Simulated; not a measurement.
All-electron atom: Hg in [Kr] 4d10 4f14 5s2 5p5 5d10 6s2 5f1 (not the ground configuration).

Method: scalar-relativistic Kohn-Sham, SCAN, spin-polarised, spherical densities, finite nucleus; open shells are filled with parallel spins first (spin-orbit coupling, left out, can overturn this in heavy ions); meta-GGA in the generalised Kohn-Sham scheme; Fermi nuclear charge, rms radius 5.4648 fm; computed with a radial shooting solver on a logarithmic mesh with Libxc functionals.

Energy parts (eV):
part                       energy
total                  -533840.41
kinetic                 598950.98
electron-nucleus      -1328598.74
Hartree                 205906.63
exchange-correlation    -10099.27

Orbitals (lengths in bohr, moments of r in powers of bohr; r(90%) holds 90 % of the orbital's charge):
[
 {"orbital": "1s up", "occ.": "1", "eigenvalue (eV)": "-83251.91", "<1/r>": "97.53", "<r^4>": "3.999e-07", "<r>": "0.01659", "r(90%)": "0.0304"},
 {"orbital": "1s down", "occ.": "1", "eigenvalue (eV)": "-83251.77", "<1/r>": "97.53", "<r^4>": "3.999e-07", "<r>": "0.01659", "r(90%)": "0.0304"},
 {"orbital": "2s up", "occ.": "1", "eigenvalue (eV)": "-14796.27", "<1/r>": "22.91", "<r^4>": "0.00005821", "<r>": "0.06990", "r(90%)": "0.109"},
 {"orbital": "2s down", "occ.": "1", "eigenvalue (eV)": "-14796.17", "<1/r>": "22.91", "<r^4>": "0.00005821", "<r>": "0.06990", "r(90%)": "0.109"},
 {"orbital": "2p up", "occ.": "3", "eigenvalue (eV)": "-12759.99", "<1/r>": "20.29", "<r^4>": "0.00004764", "<r>": "0.06328", "r(90%)": "0.103"},
 {"orbital": "2p down", "occ.": "3", "eigenvalue (eV)": "-12759.84", "<1/r>": "20.29", "<r^4>": "0.00004763", "<r>": "0.06328", "r(90%)": "0.103"},
 {"orbital": "3s up", "occ.": "1", "eigenvalue (eV)": "-3535.173", "<1/r>": "8.498", "<r^4>": "0.002094", "<r>": "0.1805", "r(90%)": "0.265"},
 {"orbital": "3s down", "occ.": "1", "eigenvalue (eV)": "-3535.065", "<1/r>": "8.498", "<r^4>": "0.002094", "<r>": "0.1805", "r(90%)": "0.265"},
 {"orbital": "3p up", "occ.": "3", "eigenvalue (eV)": "-2943.490", "<1/r>": "7.726", "<r^4>": "0.002318", "<r>": "0.1821", "r(90%)": "0.272"},
 {"orbital": "3p down", "occ.": "3", "eigenvalue (eV)": "-2943.357", "<1/r>": "7.726", "<r^4>": "0.002318", "<r>": "0.1821", "r(90%)": "0.272"},
 {"orbital": "3d up", "occ.": "5", "eigenvalue (eV)": "-2319.026", "<1/r>": "7.256", "<r^4>": "0.001788", "<r>": "0.1651", "r(90%)": "0.256"},
 {"orbital": "3d down", "occ.": "5", "eigenvalue (eV)": "-2318.866", "<1/r>": "7.255", "<r^4>": "0.001788", "<r>": "0.1651", "r(90%)": "0.256"},
 {"orbital": "4s up", "occ.": "1", "eigenvalue (eV)": "-794.9747", "<1/r>": "3.641", "<r^4>": "0.04648", "<r>": "0.3990", "r(90%)": "0.571"},
 {"orbital": "4s down", "occ.": "1", "eigenvalue (eV)": "-794.7544", "<1/r>": "3.640", "<r^4>": "0.04649", "<r>": "0.3991", "r(90%)": "0.571"},
 {"orbital": "4p up", "occ.": "3", "eigenvalue (eV)": "-600.0855", "<1/r>": "3.286", "<r^4>": "0.06220", "<r>": "0.4250", "r(90%)": "0.616"},
 {"orbital": "4p down", "occ.": "3", "eigenvalue (eV)": "-599.9030", "<1/r>": "3.286", "<r^4>": "0.06217", "<r>": "0.4250", "r(90%)": "0.616"},
 {"orbital": "4d up", "occ.": "5", "eigenvalue (eV)": "-367.8070", "<1/r>": "2.948", "<r^4>": "0.08558", "<r>": "0.4487", "r(90%)": "0.669"},
 {"orbital": "4d down", "occ.": "5", "eigenvalue (eV)": "-367.6061", "<1/r>": "2.948", "<r^4>": "0.08532", "<r>": "0.4487", "r(90%)": "0.669"},
 {"orbital": "4f up", "occ.": "7", "eigenvalue (eV)": "-111.3283", "<1/r>": "2.535", "<r^4>": "0.1581", "<r>": "0.4820", "r(90%)": "0.770"},
 {"orbital": "4f down", "occ.": "7", "eigenvalue (eV)": "-111.0821", "<1/r>": "2.537", "<r^4>": "0.1561", "<r>": "0.4814", "r(90%)": "0.769"},
 {"orbital": "5s up", "occ.": "1", "eigenvalue (eV)": "-134.4223", "<1/r>": "1.504", "<r^4>": "1.187", "<r>": "0.8999", "r(90%)": "1.28"},
 {"orbital": "5s down", "occ.": "1", "eigenvalue (eV)": "-131.8784", "<1/r>": "1.517", "<r^4>": "1.163", "<r>": "0.8942", "r(90%)": "1.27"},
 {"orbital": "5p up", "occ.": "3", "eigenvalue (eV)": "-81.6187", "<1/r>": "1.290", "<r^4>": "2.137", "<r>": "1.029", "r(90%)": "1.48"},
 {"orbital": "5p down", "occ.": "2", "eigenvalue (eV)": "-78.8919", "<1/r>": "1.294", "<r^4>": "2.164", "<r>": "1.029", "r(90%)": "1.49"},
 {"orbital": "5d up", "occ.": "5", "eigenvalue (eV)": "-21.6441", "<1/r>": "0.9386", "<r^4>": "9.459", "<r>": "1.402", "r(90%)": "2.15"},
 {"orbital": "5d down", "occ.": "5", "eigenvalue (eV)": "-20.2690", "<1/r>": "0.9185", "<r^4>": "10.45", "<r>": "1.432", "r(90%)": "2.20"},
 {"orbital": "5f up", "occ.": "1", "eigenvalue (eV)": "-0.4240", "<1/r>": "0.06155", "<r^4>": "168700", "<r>": "17.95", "r(90%)": "25.1"},
 {"orbital": "6s up", "occ.": "1", "eigenvalue (eV)": "-14.8936", "<1/r>": "0.5265", "<r^4>": "64.80", "<r>": "2.406", "r(90%)": "3.50"},
 {"orbital": "6s down", "occ.": "1", "eigenvalue (eV)": "-15.2612", "<1/r>": "0.5318", "<r^4>": "61.94", "<r>": "2.381", "r(90%)": "3.46"}
]

The highest occupied level is 5f up at -0.424 eV. The electron density at the nucleus is 2.5e+06 e/bohr^3 (large components only).

Empty levels of this run are not shown, since the potential may be unsettled where no density lies.

Cost: the calculation behind this took 0.35 s of wall time on one thread (processor not recorded).
